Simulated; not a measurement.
Pr4+, 55 electrons, occupied as [Kr] 4d10 4f1 5s1 5p6 5d1 (not the ground configuration). Method: scalar-relativistic Kohn-Sham, LDA (Slater exchange, Perdew-Wang correlation), spin-polarised, spherical densities, point nucleus; open shells are filled with parallel spins first (spin-orbit coupling, left out, can overturn this in heavy ions); computed with a radial shooting solver on a logarithmic mesh with Libxc functionals.

Local quantities along the radius. ELF = 1/(1 + alpha^2) is the electron localisation function; alpha = (tau - tau_W)/tau_unif compares the Pauli kinetic energy density with that of the uniform gas (summed over spins). tau is taken from the large components.

| r (bohr) | ELF | alpha |
|---|---|---|
| 0.0009808 | 0.999 | 0.02393 |
| 0.001133 | 0.999 | 0.02404 |
| 0.001298 | 0.999 | 0.02429 |
| 0.001499 | 0.999 | 0.02472 |
| 0.001731 | 0.999 | 0.02535 |
| 0.001999 | 0.999 | 0.02622 |
| 0.00229 | 0.999 | 0.02730 |
| 0.002645 | 0.999 | 0.02880 |
| 0.003055 | 0.999 | 0.03072 |
| 0.003528 | 0.999 | 0.03321 |
| 0.004042 | 0.999 | 0.03623 |
| 0.004668 | 0.998 | 0.04035 |
| 0.00539 | 0.998 | 0.04576 |
| 0.006225 | 0.997 | 0.05297 |
| 0.007132 | 0.996 | 0.06211 |
| 0.008237 | 0.994 | 0.07537 |
| 0.009513 | 0.991 | 0.09409 |
| 0.01099 | 0.986 | 0.1212 |
| 0.01259 | 0.975 | 0.1588 |
| 0.01454 | 0.954 | 0.2185 |
| 0.01679 | 0.912 | 0.3107 |
| 0.01939 | 0.830 | 0.4531 |
| 0.02239 | 0.693 | 0.6654 |
| 0.02565 | 0.534 | 0.9337 |
| 0.02963 | 0.395 | 1.239 |
| 0.03421 | 0.328 | 1.431 |
| 0.03951 | 0.343 | 1.385 |
| 0.04527 | 0.427 | 1.159 |
| 0.05228 | 0.560 | 0.8860 |
| 0.06038 | 0.679 | 0.6881 |
| 0.06973 | 0.740 | 0.5926 |
| 0.07989 | 0.737 | 0.5979 |
| 0.09226 | 0.658 | 0.7216 |
| 0.1066 | 0.504 | 0.9912 |
| 0.1231 | 0.365 | 1.318 |
| 0.141 | 0.339 | 1.395 |
| 0.1628 | 0.443 | 1.122 |
| 0.188 | 0.613 | 0.7946 |
| 0.2172 | 0.730 | 0.6085 |
| 0.2488 | 0.753 | 0.5729 |
| 0.2873 | 0.658 | 0.7210 |
| 0.3318 | 0.396 | 1.234 |
| 0.3832 | 0.208 | 1.949 |
| 0.4426 | 0.281 | 1.599 |
| 0.5071 | 0.552 | 0.9003 |
| 0.5856 | 0.738 | 0.5960 |
| 0.6763 | 0.751 | 0.5752 |
| 0.781 | 0.637 | 0.7554 |
| 0.8948 | 0.425 | 1.163 |
| 1.033 | 0.264 | 1.669 |
| 1.193 | 0.298 | 1.534 |
| 1.378 | 0.505 | 0.9906 |
| 1.579 | 0.671 | 0.7005 |
| 1.824 | 0.699 | 0.6562 |
| 2.106 | 0.596 | 0.8237 |
| 2.432 | 0.379 | 1.280 |
| 2.787 | 0.167 | 2.237 |
| 3.218 | 0.047 | 4.498 |
| 3.717 | 0.010 | 9.804 |
| 4.293 | 0.002 | 23.24 |
| 4.918 | 0.000 | 59.06 |
| 5.68 | 0.000 | 190.9 |

On this mesh the ELF has minima near r = 0.034, 0.14, 0.38, 1.0 bohr, which separate the shells, and maxima near 0.070 (0.74), 0.25 (0.75), 0.68 (0.75), 1.8 (0.70).

Self-consistent cycle (total energy in hartree, residual of the potential): 1: -9217.760450, 1e+01; 2: -9224.027478, 6e+00; 3: -9226.104207, 4e-01; 4: -9226.095278, 3e-01; 5: -9226.101954, 6e-02; 6: -9226.103592, 4e-03; 7: -9226.103619, 4e-04; 8: -9226.103623, 2e-04; 9: -9226.103622, 6e-05; 10: -9226.103622, 1e-05; 11: -9226.103622, 4e-06; 12: -9226.103622, 2e-07; 13: -9226.103622, 2e-09.

Timing: the calculation behind this took 0.33 s of wall time on one thread (processor not recorded).
